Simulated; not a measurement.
Reactions of `O[SiH2]I`.

Computed with an electronic-structure code on PBE0-D4/def2-TZVP structures; ΔE is electronic, products minus reactants. CBS: MP2 limit from def2 TZ/QZ plus the TZ coupled-cluster correction, frozen cores. def2 core potentials past Kr. For I, Se, Te outer-core shells are correlated without core-valence functions, which leaves a few kJ/mol of doubt a bond. Scalar relativity is left out up to krypton. Each species was taken in one conformer, which may not be the lowest.

(1) Order these by ΔE at CCSD(T)/CBS, lowest first. (Estimate.)
A. `O[SiH2]I` + `FC[TeH]` → `O[SiH2]C(F)[TeH]` + HI
B. `O[SiH2]I` + dimethyl telluride → `C[Te][SiH2]O` + `CI`
C. `O[SiH2]I` + `CCC1=NC1` → `I[SiH2]C1=NC1` + ethanol
D. `O[SiH2]I` + `[SiH3][SiH2]S` → `O[SiH2]S[SiH2][SiH3]` + HI
E. `O[SiH2]I` + `F[Si](F)(F)[SeH]` → `O[SiH](F)I` + `F[SiH](F)[SeH]`
F. `O[SiH2]I` + `CCCCSC` → `CS[SiH2]I` + `CCCCO`

Largest T1 diagnostic: 0.012, for `O[SiH2]S[SiH2][SiH3]`.

Results:

(1) E (-0.5 kJ/mol), D (+18.7 kJ/mol), B (+47.6 kJ/mol), F (+76.7 kJ/mol), A (+97.2 kJ/mol), C (+156.7 kJ/mol).

Wall times of runs on species here: PBE0-D4/def2-TZVP vibrational analysis (13 runs), 3.6 s to 3.7 min each. They ran on 2 to 4 threads of various AMD EPYC, Arm Neoverse and Intel Xeon processors (where recorded). Some shared hosts; development build.
